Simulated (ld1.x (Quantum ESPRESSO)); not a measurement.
## barium (Ba) PAW: all-electron and pseudo phase curves

```json
{
  "Element": "barium (Ba)",
  "Generator": "ld1.x (Quantum ESPRESSO) 7.5",
  "Type": "PAW",
  "Functional": "Wu–Cohen",
  "Relativity": "scalar-relativistic",
  "Frozen core": "[Kr] 4d10",
  "Valence charge": "10",
  "Reference configuration": "5s2 5p6 5d0 6s1 6p1",
  "Partial waves": "5s (bound): rcut 2.45, rcutus 2.65 bohr; 6s (bound): rcut 2.45, rcutus 2.65 bohr; 5p (bound): rcut 2.80, rcutus 3.40 bohr; 6p (bound): rcut 2.80, rcutus 3.40 bohr; 5d (bound, empty): rcut 2.35, rcutus 2.90 bohr; 5d channel at 1.25 Ry: rcut 2.35, rcutus 2.90 bohr",
  "Local potential": "all-electron potential smoothed inside 2.90 bohr (lloc = -1)",
  "Core correction": "Bessel-smoothed model core, default radius (core density twice the valence density)",
  "Augmentation charge": "GAUSS, radius 2.25 bohr"
}
```

The phase is arctan(r·u′/u) with u = r·R(r), unwrapped; energies in Ry, scanned from -5 to 5 Ry. A pole is an energy at which the radial function vanishes at the test radius. The pseudo phase is shifted by a multiple of π to meet the all-electron one at the reference energy, and phase errors are pseudo minus all-electron; the curves can meet again beyond the range given. Levels narrower than the energy grid can be missing from the lists of poles.

```
channel  radius (bohr)  reference energy (Ry)  poles, all-electron  poles, pseudo  unbroken range about the reference energy with phases within 0.05 rad  phase error 1 Ry above the reference energy (rad)
      s           3.69                  -0.28          -2.54, 1.31    -2.54, 1.33                                                              below 2.9                                             +0.002
      p           3.69                  -0.13          -1.38, 2.17    -1.35, 1.81                                                            -1.2 to 0.3                                             -0.095
      d           3.69                  -0.21           0.24, 3.75     0.24, 3.94                                                              below 4.9                                             +0.000
```

The ghost test of this file was not conclusive. Its overlap operator is not positive definite in a basis up to 400 Ry (lowest eigenvalue s -0.01, p -0.47, d -1.76), so the file is unfit for use: the generalised eigenproblem breaks down once the basis is large enough, and its test numbers describe a broken file.

Phases in the s channel:

| E (Ry) | all-electron | pseudo |
| --- | --- | --- |
| -5.00 | 1.440 | 1.440 |
| -4.48 | 1.431 | 1.431 |
| -3.96 | 1.419 | 1.419 |
| -3.44 | 1.403 | 1.403 |
| -2.92 | 1.371 | 1.371 |
| -2.40 | -1.723 | -1.723 |
| -1.88 | -1.791 | -1.791 |
| -1.36 | -1.855 | -1.855 |
| -0.84 | -1.992 | -1.992 |
| -0.32 | -2.556 | -2.556 |
| 0.20 | -4.215 | -4.214 |
| 0.72 | -4.583 | -4.581 |
| 1.24 | -4.702 | -4.699 |
| 1.76 | -4.775 | -4.769 |
| 2.28 | -4.848 | -4.835 |
| 2.80 | -4.966 | -4.925 |
| 3.32 | -5.345 | -5.127 |
| 3.84 | -7.098 | -6.099 |
| 4.36 | -7.604 | -7.389 |
| 4.88 | -7.728 | -7.638 |

The calculation behind this needed 1.9 s of wall time on one thread (processor not recorded).
